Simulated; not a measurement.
Problem. These are the eigenvalues of the occupied orbitals of an atom or ion with whole-number occupations (eV). All-electron calculation, Dirac Kohn-Sham, BLYP, spin-unpolarised, spherical densities, finite nucleus; Fermi nuclear charge, rms radius of each element as measured or else 0.836 A^(1/3) + 0.57 fm. Program: a radial shooting solver on a logarithmic mesh with Libxc functionals.

1s1/2: -142177.8
2s1/2: -27458.39
2p1/2: -26599.54
2p3/2: -20752.10
3s1/2: -7131.638
3p1/2: -6728.937
3p3/2: -5352.506
3d3/2: -4717.022
3d5/2: -4452.521
4s1/2: -1922.267
4p1/2: -1734.070
4p3/2: -1360.415
4d3/2: -1062.771
4d5/2: -996.4327
4f5/2: -604.1653
4f7/2: -585.7400
5s1/2: -463.9232
5p1/2: -385.9452
5p3/2: -289.0103
5d3/2: -174.6787
5d5/2: -160.3171
6s1/2: -88.4544
6p1/2: -64.8596
6p3/2: -49.2240
5f5/2: -35.3370
5f7/2: -33.2579

Which element is it, and in what charge state? The configuration may be excited. Open shells, if any, fill j = l - 1/2 first.

Solution. Z = 100, fermium, charge +3: Fm3+ in [Rn] 5f11. The list shows which subshells hold electrons but not how many an open one holds; the 1s level, -5224.9 hartree, gives Z - s = 102.2 by -(Z - s)^2/2, which with screening and relativity narrows Z to a few neighbours, and the depths of the outer levels then fix element, charge and occupations together.

Run time: the calculation behind this needed 0.2 s (wall time) on one thread (processor not recorded).
